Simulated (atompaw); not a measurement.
**Pseudopotential generation for Al: PAW (atompaw), LDA (PW92), non-relativistic.**

atompaw 4.2.0.5 input, output lines left out:

```
Al 13
LDA-PW loggrid 1500 logderivrange -3 5 201
3 3 0 0 0 0
3 1 0
0 0 0
c
c
v
c
v
2
3.00 2.95 2.05 1.65
y
-0.7
n
y
0.95
n
y
-0.2
n
custom rrkj gramschmidtortho sinc
3 1 troulliermartins
3.00
2.10
3.00
2.85
3.00
```

Q: Is a potential produced?

A: No. atompaw 4.2.0.5 stopped with "atompaw: The overlap operator has at least one negative eigenvalue!": the overlap operator built from these waves and projectors is not positive definite.

Timing: the atompaw run behind this lasted 0.19 s of wall time on one thread (processor not recorded).
